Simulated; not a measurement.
Consider the formal exchange of groups at a C–C bond: `NC#CC[SiH3]` + `CI` → `[SiH3]CCI` + `C#CN`.

Computed with an electronic-structure code on PBE0-D4/def2-TZVP structures; ΔE is electronic, products minus reactants. CCSD(T)/CBS is the MP2 limit (def2-TZVPP, def2-QZVPP) plus CCSD(T) − MP2 in def2-TZVPP, frozen cores. This one scheme is used for every species. Functionals use def2-TZVPP. B3LYP here is the variant with VWN-RPA as its local correlation; programs differ in this. HSE06 is defined as in plane-wave codes. def2 core potentials past Kr. For I outer-core shells are correlated without core-valence functions, which leaves a few kJ/mol of doubt a bond. Each species was taken in one conformer, which may not be the lowest.

| level | ΔE (kJ/mol) | difference from CCSD(T)/CBS |
| --- | --- | --- |
| LDA (SPW92) | 22.0 | 8.3 |
| PBE-D4 | 21.5 | 7.8 |
| revPBE-D4 | 20.0 | 6.3 |
| BLYP-D4 | 18.7 | 5.0 |
| r2SCAN-D4 | 20.3 | 6.6 |
| B97M-V | 21.9 | 8.2 |
| PBE0-D4 | 22.3 | 8.6 |
| B3LYP-D4 | 20.1 | 6.4 |
| r2SCANh-D4 | 20.7 | 7.0 |
| r2SCAN0-D4 | 21.5 | 7.8 |
| HSE06-D4 | 22.4 | 8.7 |
| BHLYP-D4 | 20.6 | 6.9 |
| CAM-B3LYP-D4 | 20.6 | 6.9 |
| ωB97X-V | 19.8 | 6.1 |
| ωB97M-V | 18.3 | 4.6 |
| B2PLYP | 20.2 | 6.5 |
| PBE-QIDH | 20.8 | 7.1 |
| PBE | 23.6 | 9.9 |
| revPBE | 24.9 | 11.2 |
| BLYP | 23.4 | 9.7 |
| r2SCAN | 20.7 | 7.0 |
| PBE0 | 24.2 | 10.5 |
| r2SCANh | 21.2 | 7.5 |
| r2SCAN0 | 22.0 | 8.3 |
| HSE06 | 24.2 | 10.5 |
| CAM-B3LYP | 22.7 | 9.0 |
| RPA@PBE/def2-TZVPP | 14.4 | 0.7 |
| HF/def2-SVP | 26.0 | 12.3 |
| MP2/def2-SVP | 16.6 | 2.9 |
| CCSD/def2-SVP | 17.0 | 3.3 |
| CCSD(T)/def2-SVP | 16.1 | 2.4 |
| HF/def2-TZVPP | 24.3 | 10.6 |
| SCS-MP2/def2-TZVPP | 16.5 | 2.8 |
| CCSD/def2-TZVPP | 16.5 | 2.8 |
| CCSD(T)/def2-TZVPP | 15.0 | 1.3 |
| MP2/def2-QZVPP | 14.8 | 1.1 |
| SCS-MP2/def2-QZVPP | 15.7 | 2.0 |
| HF/CBS(def2) | 24.3 | 10.6 |
| MP2/CBS(def2) | 14.2 | 0.5 |
| CCSD/CBS(def2) | 15.2 | 1.5 |
| CCSD(T)/CBS | 13.7 | 0 |

Largest T1 diagnostic among the species: 0.012.

Leaving LDA and LC-ωPBE aside and taking each functional with its dispersion term where it has one, the values spread over 4.1 kJ/mol, from ωB97M-V to HSE06-D4. In def2-TZVPP, CCSD(T) changes the Hartree–Fock value by −9.3 kJ/mol (the triples alone add −1.5 kJ/mol) and MP2 changes it by −8.8 kJ/mol. The D4 term adds −3.7 kJ/mol with B3LYP and −1.9 kJ/mol with PBE0; it sums over pairs of atoms, weighted by their polarisabilities, and B3LYP, whose exchange is more repulsive, gets the larger term.

CCSD(T)/CBS has its own doubt, a few kJ/mol and more with outer-core shells, so smaller differences from it don't rank the levels.

Wall-clock times of runs on species here (5 to 12 atoms): HSE06-D4/def2-TZVPP single point, 0.6 s on 2 threads; PBE0-D4/def2-TZVPP single point (4 runs), 0.6 to 3.6 s each on 2 to 4 threads; LC-wPBE/def2-TZVPP single point (3 runs), 0.7 to 3.1 s each on 4 threads; r2SCANh-D4/def2-TZVPP single point (4 runs), 0.9 to 6 s each on 2 to 4 threads; PBE0-D4/def2-TZVP relaxation (4 runs), 3.8 to 25 s each on 2 to 4 threads; CCSD(T)/def2-QZVPP single point (2 runs), 63 s to 2.9 min each on 2 to 4 threads. They ran on AMD EPYC 7B13 or Arm Neoverse V1 (where recorded). Some hosts were shared, so the times are rough. The program was a development build.
